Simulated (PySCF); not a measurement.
[(1R,2S)-2-fluorocyclopropyl]methanol (C4H7FO), SMILES OC[C@H]1C[C@@H]1F.

Coordinates come from a PBE-D3(BJ)/def2-SVP optimisation. The values are those of a single conformer.

Two levels are set side by side: PBE/def2-TZVP (PySCF) and HF/def2-TZVP (PySCF). Same geometry, gas phase. Differences are taken from unrounded values.

```json
[
 {"quantity": "orbital gap (eV)", "HF": "15.04", "PBE": "6.30", "PBE minus HF": "-8.75"},
 {"quantity": "highest occupied level (eV)", "HF": "-11.50", "PBE": "-6.30", "PBE minus HF": "5.20"},
 {"quantity": "lowest empty level (eV)", "HF": "3.54", "PBE": "0.00", "PBE minus HF": "-3.54"},
 {"quantity": "dipole moment (D)", "HF": "0.81", "PBE": "0.77", "PBE minus HF": "-0.04"},
 {"quantity": "mean polarisability (bohr³)", "HF": "48.5", "PBE": "53.7", "PBE minus HF": "5.1"}
]
```

Without exact exchange PBE keeps part of each electron's self-repulsion, which lifts occupied levels and narrows the gap. PBE's more diffuse valence density responds more strongly to a field. Differences between two approximate levels are no errors against the true value.

Rough cost on one machine, each run with all the roots and properties that it gave: HF against PBE about 1/3.
